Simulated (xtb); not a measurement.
CuF (SMILES [F][Cu]), singlet, geometry from GFN2-xTB (such geometries of metal compounds can be far from the true shape).

Input for xtb:
```
$ xtb mol.xyz --gfn 1 --json

# file mol.xyz
2

Cu    -0.00000000    -0.00000000    -0.40615773
F      0.00000000     0.00000000     1.30873047
```

### Question
What does this run give for the partial charges in atom order, dipole moment, total energy, HOMO-LUMO gap?

### Answer

| Item | Value |
|---|---|
| partial charges in atom order | Cu1 0.44, F2 -0.44 |
| dipole moment | 5.34 D |
| total energy | -9.6178 Eh |
| HOMO-LUMO gap | 3.04 eV |
